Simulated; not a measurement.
Program: an electronic-structure code. Geometries: PBE0-D4/def2-TZVP. ΔE: electronic, gas phase. CCSD(T)/CBS is the MP2 limit (def2-TZVPP, def2-QZVPP) plus CCSD(T) − MP2 in def2-TZVPP, frozen cores. This one scheme is used for every species. DFT in def2-TZVPP. B3LYP here is the variant with VWN-RPA as its local correlation; programs differ in this. HSE06 is defined as in plane-wave codes. One conformer a species, not always the lowest.

`CBCC[SiH3]` + H₂ → `CBC` + `C[SiH3]`  (hydrogenolysis of a C–C bond)

Question: Is it downhill or uphill in electronic energy at CCSD(T)/CBS, and by how much? (An estimate is asked.)

Answer: the program gave: Downhill: ΔE = -18.5 kcal/mol.

Question: What do these levels give: ωB97X-V, B2PLYP, PBE-QIDH, B3LYP, HSE06, CCSD/def2-TZVPP? (An estimate is asked.)

Answer: Computed: ωB97X-V -19.7, B2PLYP -21.2, PBE-QIDH -19.8, B3LYP -23.1, HSE06 -21.2, CCSD/def2-TZVPP -20.1 kcal/mol.

Largest T1 diagnostic among the species: 0.010.

Leaving LDA and LC-ωPBE aside and taking each functional with its dispersion term where it has one, the values, not all of them listed here, spread over 4.8 kcal/mol, from B97M-V to revPBE-D4. LDA lies +2.5 kcal/mol from PBE without D4. The D4 term adds +3.3 kcal/mol with B3LYP and +1.9 kcal/mol with PBE0; it sums over pairs of atoms, weighted by their polarisabilities, and B3LYP, whose exchange is more repulsive, gets the larger term. In def2-TZVPP, CCSD(T) changes the Hartree–Fock value by +6.7 kcal/mol (the triples alone add +1.3 kcal/mol) and MP2 changes it by +7.9 kcal/mol.

Wall-clock times of runs on species here (2 to 16 atoms): CCSD(T)/def2-QZVPP single point, 0.15 s on 2 threads; LC-wPBE/def2-TZVPP single point (2 runs), 0.75 to 2 s each on 4 threads; PBE0-D4/def2-TZVP relaxation (4 runs), 0.15 to 31 s each on 2 to 4 threads; PBE0-D4/def2-TZVP vibrational analysis (4 runs), 0.15 s to 2.5 min each on 2 to 4 threads. They ran on Arm Neoverse V2 or Intel Xeon 6975P-C (where recorded). Some hosts were shared, so the times are rough. The program was a development build.
